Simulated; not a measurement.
Input (r2SCANh/def2-TZVPD):

Input:
```yaml
crystal:
  periodic: [false, false, false]
  atoms:
    - {symbol: Be, position_ang: [-0.00244410, 0.49155060, -0.08914113]}
    - {symbol: F, position_ang: [1.18983741, -0.20123978, -0.52014940]}
    - {symbol: F, position_ang: [-1.18875115, -0.01722715, 0.55976768]}
basis:
  gaussian:
    orbitals: def2-TZVPD
hamiltonian:
  xc: {name: r2SCANh}
total_charge: -1
magnetization: {spin_polarized: true, initial_magnetization: 1}
output: {forces: true}
```

End of the output:

```
WARN dft: RAYON_NUM_THREADS=1 ignored (pool sized by the plan → 1); use --threads N
Functional definition: r2SCANh
integrals: 0.02 GiB planned
551 factors; their error is unknown
mean field: 0.32 GiB planned
mean field evaluation 1: about -5837.7254 eV, gradient 2.0e1 eV
mean field evaluation 2: about -5836.3341 eV, gradient 3.2e1 eV
mean field evaluation 4: about -5839.0091 eV, gradient 3.7e-1 eV
mean field evaluation 8: about -5839.0157 eV, gradient 5.9e-2 eV
mean field evaluation 16: about -5839.0158 eV, gradient 1.2e-5 eV
mean field -5839.01576073 eV, -214.5798713797 hartree, gradient 1.1e-5 eV, S^2 0.751058; 0 other end points of the search recorded, 0 dependent functions left out
the calculation of the forces begins
reference -5839.01579190 eV, -214.5798725254 hartree; 12, 11 occupied and 90, 91 virtual orbitals, 551 factors
Total energy: -5839.01579190 eV, -214.5798725254 hartree
Atom 0 at    -0.002444     0.491551    -0.089141 Å, force    -0.000201     0.040410    -0.007328 eV/Å
Atom 1 at     1.189837    -0.201240    -0.520149 Å, force    -0.137973    -0.009523     0.066352 eV/Å
Atom 2 at    -1.188751    -0.017227     0.559768 Å, force     0.138174    -0.030887    -0.059024 eV/Å
Dipole moment:     0.003933    -0.791079     0.143460 e Å
```
